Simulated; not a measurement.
Hg3+, configuration [Xe] 4f14 5d8 6d1 (not the ground configuration). All-electron calculation, Dirac Kohn-Sham, PBEsol, spin-unpolarised, spherical densities, finite nucleus; open shells fill j = l - 1/2 first; Fermi nuclear charge, rms radius 5.4648 fm. Program: a radial shooting solver on a logarithmic mesh with Libxc functionals.

Radial electron density D(r) = 4 pi r^2 rho(r):

| r (bohr) | D(r) (e/bohr) |
|---|---|
| 0.001378 | 17.90 |
| 0.001882 | 27.42 |
| 0.002572 | 40.77 |
| 0.003513 | 58.21 |
| 0.0048 | 78.69 |
| 0.006557 | 98.91 |
| 0.008958 | 113.2 |
| 0.01224 | 116.0 |
| 0.01672 | 108.3 |
| 0.02284 | 103.1 |
| 0.0312 | 116.9 |
| 0.04263 | 142.9 |
| 0.05824 | 145.7 |
| 0.07956 | 122.0 |
| 0.1087 | 124.5 |
| 0.1485 | 139.0 |
| 0.2029 | 99.92 |
| 0.2771 | 78.64 |
| 0.3786 | 91.60 |
| 0.5214 | 58.80 |
| 0.7123 | 28.81 |
| 0.9732 | 20.92 |
| 1.329 | 11.74 |
| 1.816 | 3.831 |
| 2.481 | 0.8763 |
| 3.39 | 0.4165 |
| 4.631 | 0.2188 |
| 6.327 | 0.03806 |
| 8.643 | 0.001500 |

D(r) has 4 maxima, at r = 0.0112, 0.0512, 0.142, 0.367 bohr, and minima at 0.0219, 0.0912, 0.260 bohr, inside which lie 2.03, 11.05, 30.00 electrons.

The run behind this took 0.15 s of wall time on one thread (processor not recorded).
